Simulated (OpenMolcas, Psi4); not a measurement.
## CH6AlNO (SMILES [CH3][Al]([NH2])[OH]): methods side by side

CH6AlNO has 10 atoms, charge 0, and is taken as a singlet. SMILES: `[CH3][Al]([NH2])[OH]`. The coordinates come from a PBE0-D4/def2-TZVP relaxation. This is one conformer, not always the lowest.

```csv
atom,x (Å),y (Å),z (Å)
C,-1.2563,1.0594,-0.0799
Al,0.3601,-0.0118,-0.1539
N,0.4975,-1.5534,0.7068
O,1.6658,0.5715,-1.0744
H,-1.6278,1.2769,-1.0853
H,-1.0647,2.0236,0.3999
H,-2.0580,0.5656,0.4747
H,-0.2398,-1.9508,1.2658
H,1.3013,-2.1590,0.7195
H,2.5049,0.1267,-1.1701
```

Each level gives the energy change with the C1–H5 bond stretched from 1.094 to 1.969 Å (eV). The values are calculated.

```json
{"level": "SVWN5/6-31G* (spherical functions) (restricted)", "kind": "LDA", "program": "OpenMolcas", "value (eV)": "3.26", "less CCSD(T)/6-31G*": "+0.17"}
{"level": "PBE/6-31G* (spherical functions) (restricted)", "kind": "GGA", "program": "OpenMolcas", "value (eV)": "3.21", "less CCSD(T)/6-31G*": "+0.12"}
{"level": "revPBE/6-31G* (spherical functions) (restricted)", "kind": "GGA", "program": "OpenMolcas", "value (eV)": "3.17", "less CCSD(T)/6-31G*": "+0.08"}
{"level": "TPSS/6-31G* (spherical functions) (restricted)", "kind": "meta-GGA", "program": "OpenMolcas", "value (eV)": "3.25", "less CCSD(T)/6-31G*": "+0.16"}
{"level": "r2SCAN/6-31G* (spherical functions) (restricted)", "kind": "meta-GGA", "program": "OpenMolcas", "value (eV)": "3.36", "less CCSD(T)/6-31G*": "+0.27"}
{"level": "B3LYP/6-31G* (Cartesian functions) (restricted)", "kind": "global hybrid", "program": "OpenMolcas", "value (eV)": "3.35", "less CCSD(T)/6-31G*": "+0.26"}
{"level": "CAM-B3LYP/6-31G* (spherical functions) (restricted)", "kind": "range-separated hybrid", "program": "Psi4", "value (eV)": "3.52", "less CCSD(T)/6-31G*": "+0.43", "CPU time (all runs)": "30 s"}
{"level": "B2PLYP/6-31G* (spherical functions) (restricted)", "kind": "double hybrid", "program": "OpenMolcas", "value (eV)": "3.43", "less CCSD(T)/6-31G*": "+0.34"}
{"level": "MP2/6-31G* (spherical functions) (restricted)", "kind": "perturbation theory", "program": "OpenMolcas", "value (eV)": "3.55", "less CCSD(T)/6-31G*": "+0.46"}
{"level": "CCSD(T)/6-31G* (spherical functions) (restricted)", "kind": "coupled cluster or CI", "program": "OpenMolcas", "value (eV)": "3.09", "less CCSD(T)/6-31G*": "0.00"}
```

Differences are taken from CCSD(T)/6-31G* (spherical functions) (restricted) for orientation; it has basis-set and higher-order errors of its own. At this stretch a single reference begins to fail. The first shape isn't each level's own minimum. The values span 3.09 to 3.55 eV. CPU times are rough (shared hosts, several kinds of processor): they show what a rung costs within a factor of a few.

Hardware for the timed runs behind this: one thread of Intel Xeon Platinum 8259CL (Skylake/Cascade Lake). The machines were shared with other jobs.
